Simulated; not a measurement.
`C[S][Mg][SH]` and `C[S][Mg][S]C` differ in one atom or group.

PBE0-D4/def2-TZVP geometries, multiplicity 1. Each molecule was computed in one conformer, which needn't be the lowest.

```csv
property,`C[S][Mg][SH]`
HOMO energy (PBE0/def2-TZVPP) / eV,-6.66
LUMO energy (PBE0/def2-TZVPP) / eV,-1.35
HOMO–LUMO gap (ωB97M-V/def2-TZVPP) / eV,8.85
HOMO energy (PBE/def2-TZVPP) / eV,-5.50
size of the dipole moment (PBE/def2-TZVPP) / D,1.40
HOMO–LUMO gap (PBE0/def2-TZVPP) / eV,5.31
```

Problem. Give the same properties after the change, and the shifts. (An estimate is asked.)

Solution. The calculation gave: 
```json
{"property": "HOMO energy (PBE0/def2-TZVPP) / eV", "`C[S][Mg][S]C`": "-6.58", "shift": "0.08"}
{"property": "LUMO energy (PBE0/def2-TZVPP) / eV", "`C[S][Mg][S]C`": "-1.23", "shift": "0.12"}
{"property": "HOMO–LUMO gap (ωB97M-V/def2-TZVPP) / eV", "`C[S][Mg][S]C`": "8.87", "shift": "0.02"}
{"property": "HOMO energy (PBE/def2-TZVPP) / eV", "`C[S][Mg][S]C`": "-5.41", "shift": "0.09"}
{"property": "size of the dipole moment (PBE/def2-TZVPP) / D", "`C[S][Mg][S]C`": "1.58", "shift": "0.18"}
{"property": "HOMO–LUMO gap (PBE0/def2-TZVPP) / eV", "`C[S][Mg][S]C`": "5.35", "shift": "0.04"}
```

Dipoles are sizes alone; their direction can turn.

Positive LUMOs are unbound, so they and the gaps depend on the basis.

Wall-clock times of runs on species here (8 to 11 atoms): PBE0-D4/def2-TZVPP single point (2 runs), 2.8 to 3.3 s each on 2 to 4 threads; B97M-V/def2-TZVPP single point, 5 s on 4 threads; PBE0-D4/def2-TZVP vibrational analysis, 94 s on 4 threads; PBE0-D4/def2-TZVP relaxation (2 runs), 74 s to 1.9 min each on 2 to 4 threads. They ran on AMD EPYC 7R13 or Intel Xeon 6975P-C. The hosts were shared with other jobs. The program was a development build.
